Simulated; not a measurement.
The molybdenum ion Mo4+, 38 electrons, occupied as [Ar] 3d10 4s1 4p6 4d2 5d1 (not the ground configuration). Method: scalar-relativistic Kohn-Sham, LDA (Slater exchange, Perdew-Wang correlation), spin-unpolarised, spherical densities, finite nucleus; Fermi nuclear charge, rms radius 4.4091 fm; computed with a radial shooting solver on a logarithmic mesh with Libxc functionals.

Normalised radial functions P(r) = r R(r), r in bohr:

r              3s      3d
0.003821   0.2647  0.0001
0.005097   0.3284  0.0002
0.006798   0.3990  0.0005
0.009067   0.4706  0.0012
0.01219    0.5331  0.0028
0.01626    0.5636  0.0062
0.02169    0.5359  0.0134
0.02892    0.4163  0.0287
0.03858    0.1764  0.0594
0.05145   -0.1829  0.1186
0.06917   -0.6075  0.2296
0.09226   -0.9136  0.4101
0.1231    -0.8897  0.6772
0.1641    -0.3762  1.0147
0.2189     0.5299  1.3490
0.2943     1.4169  1.5545
0.3925     1.7236  1.4990
0.5236     1.3654  1.1809
0.6983     0.7213  0.7296
0.9314     0.2419  0.3338
1.252      0.0443  0.1004
1.67       0.0042  0.0189
2.228      0.0002  0.0019
2.971      0.0000  0.0001
3.963      0.0000  0.0000
5.327      0.0000  0.0000
7.106      0.0000  0.0000
9.477      0.0000  0.0000

3s: eigenvalue -536.98 eV, 2 radial nodes at r = 0.0449, 0.187 bohr, <r> = 0.429 bohr, 90 % of the charge inside 0.634 bohr. 3d: eigenvalue -282.90 eV, 0 radial nodes, <r> = 0.415 bohr, 90 % of the charge inside 0.663 bohr.

Timing: the calculation behind this took 0.11 s (wall time) on one thread (processor not recorded).
